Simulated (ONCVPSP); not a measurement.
**Scattering properties, ONCV potential for Xe (Z = 54)**

| Property | Result |
| --- | --- |
| Element | xenon |
| Generator | ONCVPSP 4.0.1 |
| Type | optimised norm-conserving Vanderbilt (ONCV) |
| Functional | PBE |
| Relativity | fully relativistic |
| Frozen core | [Kr] 4d10 |
| Valence charge | 8 |
| Reference configuration | 5s2 5p6 |
| Partial waves | 5s: rc 1.45 bohr, ncon 4, nbas 7, qcut 4.7 1/bohr, 3 projectors, debl 3.6 Ha; 5p: rc 1.60 bohr, ncon 4, nbas 8, qcut 5.6 1/bohr, 2 projectors, debl 1.5 Ha |
| Local potential | polynomial inside 1.40 bohr (lpopt 4, dvloc0 6 Ha) |
| Core correction | Teter function, fcfact 3.5, rcfact 1.25 |

Open shells are filled in proportion to 2j + 1.

The phase is arctan(r·R′/R) of the radial function R(r), unwrapped; energies in Ha, scanned from -2 to 5 Ha. A pole is an energy at which the radial function vanishes at the test radius. The pseudo phase is shifted by a multiple of π to meet the all-electron one at the reference energy, and phase errors are pseudo minus all-electron; the curves can meet again beyond the range given. Levels narrower than the energy grid can be missing from the lists of poles.

| channel | radius (bohr) | reference energy (Ha) | poles, all-electron | poles, pseudo | unbroken range about the reference energy with phases within 0.05 rad | phase error 1 Ha above the reference energy (rad) |
| --- | --- | --- | --- | --- | --- | --- |
| s | 1.47 | -0.72 | 4.82 | 4.82 | the whole range | -0.000 |
| p3/2 | 1.63 | -0.29 | 4.33 | 4.39 | the whole range | +0.000 |
| p1/2 | 1.63 | -0.33 | 3.93 | 3.98 | the whole range | +0.000 |

Note: ghosts flagged at negative energy: s at -200.1 eV, p3/2 at -103.1 eV, p1/2 at -99.8 eV; no localised positive-energy state flagged. A true bound ghost makes a file unfit for plane-wave use.

Phases in the s channel:

```tsv
E (Ha)	all-electron	pseudo
-1.98	0.702	0.702
-1.80	0.600	0.600
-1.62	0.477	0.477
-1.44	0.331	0.331
-1.26	0.163	0.163
-1.08	-0.022	-0.022
-0.90	-0.212	-0.212
-0.72	-0.395	-0.395
-0.54	-0.560	-0.560
-0.36	-0.703	-0.703
-0.18	-0.823	-0.823
0.00	-0.923	-0.923
0.18	-1.006	-1.006
0.36	-1.076	-1.076
0.54	-1.134	-1.134
0.72	-1.183	-1.183
0.90	-1.226	-1.226
1.08	-1.262	-1.262
1.26	-1.294	-1.294
1.44	-1.323	-1.323
1.62	-1.347	-1.347
1.80	-1.370	-1.370
1.98	-1.390	-1.390
2.16	-1.408	-1.408
2.34	-1.425	-1.425
2.52	-1.440	-1.440
2.70	-1.454	-1.454
2.88	-1.467	-1.467
3.06	-1.480	-1.480
3.24	-1.491	-1.491
3.42	-1.502	-1.502
3.60	-1.512	-1.512
3.78	-1.522	-1.522
3.96	-1.531	-1.531
4.14	-1.540	-1.540
4.32	-1.548	-1.548
4.50	-1.557	-1.557
4.68	-1.565	-1.565
4.86	-1.573	-1.573
```

The ONCVPSP run behind this took 5.8 s on one thread (processor not recorded).
